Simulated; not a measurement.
Reactions of BH$_{9}$Si$_{3}$, SMILES `B[SiH2][SiH2][SiH3]`.

Gas-phase electronic energies from the program, PBE0-D4/def2-TZVP geometries. CCSD(T)/CBS adds triple-zeta CCSD(T) − MP2 to the extrapolated MP2 energy (def2 sets, frozen cores). This one scheme is used for every species. Functionals use def2-TZVPP. For Br outer-core shells are correlated without core-valence functions, which leaves a few kJ/mol of doubt a bond. Scalar relativity is left out up to krypton. Each species was taken in one conformer, which may not be the lowest. Close contacts that the SMILES don't draw, and that count in the energies: Cl···B 2.28 Å in `B[SiH2][SiH2]Cl`.

```json
{"reaction": "`B[SiH2][SiH2][SiH3]` + `O[SiH2]S[SiH2]Cl` → `O[SiH2]S[SiH2][SiH3]` + `B[SiH2][SiH2]Cl`", "HF/CBS(def2) (eV)": "0.59", "PBE-D4 (eV)": "0.15", "ωB97X-V (eV)": "0.28"}
{"reaction": "`B[SiH2][SiH2][SiH3]` + `CCO` → `B[SiH2]OCC` + `[SiH3][SiH3]`", "HF/CBS(def2) (eV)": "-1.04", "PBE-D4 (eV)": "-0.45", "ωB97X-V (eV)": "-0.72"}
{"reaction": "`B[SiH2][SiH2][SiH3]` + `O[SiH]([SiH3])Cl` → `BO[SiH]([SiH3])Cl` + `[SiH3][SiH2][SiH3]`", "HF/CBS(def2) (eV)": "-1.74", "PBE-D4 (eV)": "-1.40", "ωB97X-V (eV)": "-1.54"}
{"reaction": "`B[SiH2][SiH2][SiH3]` + `ClC(Br)Br` → `B[SiH2][SiH2]Cl` + `[SiH3]C(Br)Br`", "HF/CBS(def2) (eV)": "-1.49", "PBE-D4 (eV)": "-1.48", "ωB97X-V (eV)": "-1.57"}
{"reaction": "`B[SiH2][SiH2][SiH3]` + H₂O → `B[SiH2][SiH2]O` + SiH₄", "HF/CBS(def2) (eV)": "-1.02", "PBE-D4 (eV)": "-0.52", "ωB97X-V (eV)": "-0.72"}
{"reaction": "`B[SiH2][SiH2][SiH3]` → `[SiH3]B([SiH3])[SiH3]`", "HF/CBS(def2) (eV)": "0.27", "PBE-D4 (eV)": "0.33", "ωB97X-V (eV)": "0.30"}
{"reaction": "`B[SiH2][SiH2][SiH3]` + `C=C[SiH2]N` → `C=C[SiH2]N[SiH3]` + `B[SiH2][SiH3]`", "HF/CBS(def2) (eV)": "-0.72", "PBE-D4 (eV)": "-0.29", "ωB97X-V (eV)": "-0.48"}
{"reaction": "`B[SiH2][SiH2][SiH3]` + H₂O → `B[SiH2]O` + `[SiH3][SiH3]`", "HF/CBS(def2) (eV)": "-1.04", "PBE-D4 (eV)": "-0.41", "ωB97X-V (eV)": "-0.69"}
{"reaction": "`B[SiH2][SiH2][SiH3]` + `[SiH3]OCS` → `[SiH3]O[SiH2][SiH3]` + `B[SiH2]CS`", "HF/CBS(def2) (eV)": "-1.90", "PBE-D4 (eV)": "-1.29", "ωB97X-V (eV)": "-1.58"}
{"reaction": "`B[SiH2][SiH2][SiH3]` + `NC[SiH2]F` → `BC[SiH2]F` + `N[SiH2][SiH2][SiH3]`", "HF/CBS(def2) (eV)": "-1.81", "PBE-D4 (eV)": "-1.55", "ωB97X-V (eV)": "-1.67"}
```

Question: Give the CCSD(T)/CBS values in the same order. (Estimate.)

Answer: The calculation gave: 0.27, -0.70, -1.52, -1.63, -0.67, 0.30, -0.50, -0.62, -1.65, -1.72 eV.

Largest T1 diagnostic: 0.015, for `[SiH3]B([SiH3])[SiH3]`.

Wall times of runs on species here (3 to 14 atoms): PBE-D4/def2-TZVPP single point (26 runs), 0.25 to 6.5 s each on 2 to 4 threads; PBE0-D4/def2-TZVPP single point (26 runs), 0.2 to 6.5 s each on 2 to 4 threads; wB97X-V/def2-TZVPP single point (26 runs), 0.5 to 18 s each on 2 to 4 threads; PBE0-D4/def2-TZVP relaxation (26 runs), 0.8 s to 3.1 min each on 2 to 4 threads, plus one NVIDIA H100 GPU for one of the runs; CCSD(T)/def2-TZVPP single point (26 runs), 0.3 s to 16 min each on 2 to 4 threads, plus one NVIDIA H100 GPU for one of the runs; PBE0-D4/def2-TZVP vibrational analysis (21 runs), 0.8 s to 5.3 min each on 2 to 4 threads. They ran on various AMD EPYC, Arm Neoverse and Intel Xeon processors (where recorded). Some hosts and some GPUs were shared with other jobs. The program was a development build.
